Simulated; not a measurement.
Molecule: BrCl, net charge 0, triplet state. SMILES of the parent species: ClBr
Geometry: optimised at B3LYP-D3(BJ)/def2-TZVP.

Parts of the frozen-core correlation energy in def2-SVP (hartree). Frozen orbitals: 19; correlated occupied orbitals by spin: 8 and 6; virtual: 23 and 25.

```tsv
term	value
reference (HF)	-3031.38240
MP2 opposite-spin	-0.16240
MP2 same-spin	-0.05804
CCSD correlation	-0.25376
(T)	-0.00639
CCSDT minus CCSD(T)	-0.00514
T1 diagnostic	0.047
largest doubles amplitude	0.157
<S^2> of the reference	2.014
```
